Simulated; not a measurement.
Reaction (ligand exchange at a B–C bond): `BC(C)[SiH2]S` + `C=CCN[SiH3]` → `BN([SiH3])CC=C` + `CC[SiH2]S`

Computed with an electronic-structure code on PBE0-D4/def2-TZVP structures; ΔE is electronic, products minus reactants. CBS: MP2 limit from def2 TZ/QZ plus the TZ coupled-cluster correction, frozen cores. Functionals use def2-TZVPP. B3LYP here is the variant with VWN-RPA as its local correlation; programs differ in this. Each species was taken in one conformer, which may not be the lowest.

`BC(C)[SiH2]S`:

Z-matrix (Å, degrees):
```
C
C 1 1.526
Si 1 1.915 2 111.3
B 1 1.530 2 119.5 3 -109.3
H 1 1.096 2 113.0 3 113.8
H 2 1.093 1 110.5 3 -177.6
H 2 1.093 1 111.1 3 63.8
H 2 1.093 1 112.7 3 -57.2
S 3 2.133 1 113.4 2 140.1
H 3 1.486 1 107.1 2 16.1
H 3 1.489 1 112.1 2 -102.9
H 4 1.198 1 120.4 2 -166.3
H 4 1.199 1 120.3 2 19.4
H 9 1.344 3 94.6 1 -63.0
```

`C=CCN[SiH3]`:

Z-matrix (Å, degrees):
```
C
C 1 1.496
N 1 1.451 2 113.2
H 1 1.097 2 109.4 3 123.7
H 1 1.097 2 109.5 3 -120.3
C 2 1.325 1 124.2 3 -121.1
H 2 1.088 1 115.8 3 57.2
Si 3 1.717 1 123.8 2 -95.9
H 3 1.008 1 112.9 2 58.3
H 6 1.086 2 121.2 1 -1.1
H 6 1.084 2 121.9 1 179.2
H 8 1.495 3 115.4 1 65.3
H 8 1.485 3 107.4 1 -174.3
H 8 1.488 3 108.5 1 -54.2
```

`BN([SiH3])CC=C`:

Z-matrix (Å, degrees):
```
Si
N 1 1.757
H 1 1.485 2 111.9
H 1 1.487 2 108.1 3 119.2
H 1 1.480 2 108.3 3 -121.0
C 2 1.466 1 116.8 3 -78.2
B 2 1.396 1 121.6 3 99.9
C 6 1.495 2 112.1 1 62.0
H 6 1.094 2 107.6 1 -176.8
H 6 1.096 2 109.9 1 -59.8
H 7 1.200 2 119.3 1 -178.5
H 7 1.197 2 119.3 1 1.4
C 8 1.325 6 124.2 2 -120.7
H 8 1.088 6 115.7 2 58.4
H 13 1.086 8 121.3 6 -0.1
H 13 1.084 8 121.7 6 -179.8
```

`CC[SiH2]S`:

```xyz
12

C    -1.262   -1.182   -0.104
C    -0.002   -0.447   -0.556
Si    0.617    0.779    0.716
S     2.413    1.777    0.111
H    -1.086   -1.754    0.810
H    -2.081   -0.486    0.099
H    -1.611   -1.883   -0.867
H     0.807   -1.153   -0.768
H    -0.187    0.094   -1.490
H    -0.453    1.770    1.012
H     0.997    0.090    1.977
H     1.848    2.395   -0.940
```

Is it downhill or uphill in electronic energy at CCSD(T)/CBS, and by how much? (Estimate.)

The program gave: Downhill: ΔE = -132.6 kJ/mol.

What do these levels give: PBE-D4, PBE-QIDH, r2SCAN, B3LYP, CCSD(T)/def2-SVP, HF/def2-TZVPP? (Best estimate.)

The program gave: PBE-D4 -125.3, PBE-QIDH -129.7, r2SCAN -127.2, B3LYP -132.4, CCSD(T)/def2-SVP -146.8, HF/def2-TZVPP -135.5 kJ/mol.

Largest T1 diagnostic among the species: 0.012.

Leaving LDA and LC-ωPBE aside and taking each functional with its dispersion term where it has one, the values, not all of them listed here, spread over 10.6 kJ/mol, from CAM-B3LYP-D4 to revPBE-D4. At CCSD(T), def2-SVP lies −14.2 kJ/mol from the extrapolated value and def2-TZVPP −2.3 kJ/mol.

Wall times of runs on species here (12 to 16 atoms): revPBE-D4/def2-TZVPP single point (4 runs), 1.5 to 2.9 s each; LC-wPBE/def2-TZVPP single point (4 runs), 1.9 to 3.5 s each; CAM-B3LYP-D4/def2-TZVPP single point (4 runs), 2.6 to 4.8 s each; CCSD(T)/def2-SVP single point (4 runs), 3 to 9.5 s each; PBE0-D4/def2-TZVP relaxation (4 runs), 26 to 67 s each; CCSD(T)/def2-TZVPP single point (4 runs), 68 s to 6.2 min each. They ran on 4 threads of AMD EPYC 9R45 or Intel Xeon Platinum 8259CL (where recorded). Some hosts were shared, and the program was a development build.
